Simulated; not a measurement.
The numbers below are computed, except where a source is named.
The manganese ion Mn3+, 22 electrons, occupied as [Ne] 3s1 3p6 3d5 (not the ground configuration). Code: a radial shooting solver on a logarithmic mesh with Libxc functionals. Model: non-relativistic Kohn-Sham, BP86, spin-polarised, spherical densities, point nucleus; open shells are filled with parallel spins first.

Normalised radial functions P(r) = r R(r), r in bohr:

r           3s up  3s down
0.003672   0.0944   0.0933
0.004668   0.1170   0.1156
0.005934   0.1439   0.1422
0.007604   0.1765   0.1745
0.009666   0.2125   0.2100
0.01229    0.2517   0.2488
0.01562    0.2919   0.2885
0.01986    0.3290   0.3252
0.02525    0.3564   0.3523
0.03209    0.3647   0.3605
0.0408     0.3417   0.3377
0.05186    0.2740   0.2708
0.06593    0.1506   0.1486
0.08382   -0.0307  -0.0307
0.1074    -0.2616  -0.2589
0.1365    -0.4829  -0.4775
0.1736    -0.6296  -0.6220
0.2207    -0.6168  -0.6083
0.2805    -0.3834  -0.3759
0.3566     0.0591   0.0630
0.4533     0.5969   0.5947
0.5763     1.0409   1.0323
0.7326     1.2167   1.2084
0.9314     1.0802   1.0790
1.193      0.7348   0.7427
1.517      0.3881   0.4001
1.929      0.1520   0.1618
2.452      0.0415   0.0463
3.117      0.0072   0.0087
3.963      0.0007   0.0010

3s up: eigenvalue -123.90 eV, 2 radial nodes at r = 0.0808, 0.347 bohr, <r> = 0.848 bohr, 90 % of the charge inside 1.26 bohr. 3s down (empty): eigenvalue -116.29 eV, 2 radial nodes at r = 0.0808, 0.346 bohr, <r> = 0.856 bohr, 90 % of the charge inside 1.28 bohr.

Timing: the run behind this took 0.12 s of wall time on one thread (processor not recorded).
